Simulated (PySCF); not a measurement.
Series: para-carborane with X on both carbons. Isolated molecules, 0 K electronic values unless said otherwise. Each species was relaxed from one start; no search for lower structures was made at this level.

All values below come from PBE0-D3(BJ)/def2-SVP in PySCF. All candidates: neutral, multiplicity 1. Excitations are Tamm–Dancoff values on a coarser integration grid. The basis has no diffuse functions, so Rydberg states are missing or too high.

The HOMO–LUMO gap is 9.05 eV. The S1 excitation (TDA) is 7.75 eV and the dipole moment is 0.00 D.

Task: Identify which member has these values.
(A) 1,12-H2-para-carborane
(B) 1,12-(CN)2-para-carborane
(C) 1,12-(ethynyl)2-para-carborane

Result: A, 1,12-H2-para-carborane. The others give 1,12-(ethynyl)2-para-carborane: 7.14 eV, 5.76 eV, 0.00 D; 1,12-(CN)2-para-carborane: 8.09 eV, 6.64 eV, 0.00 D
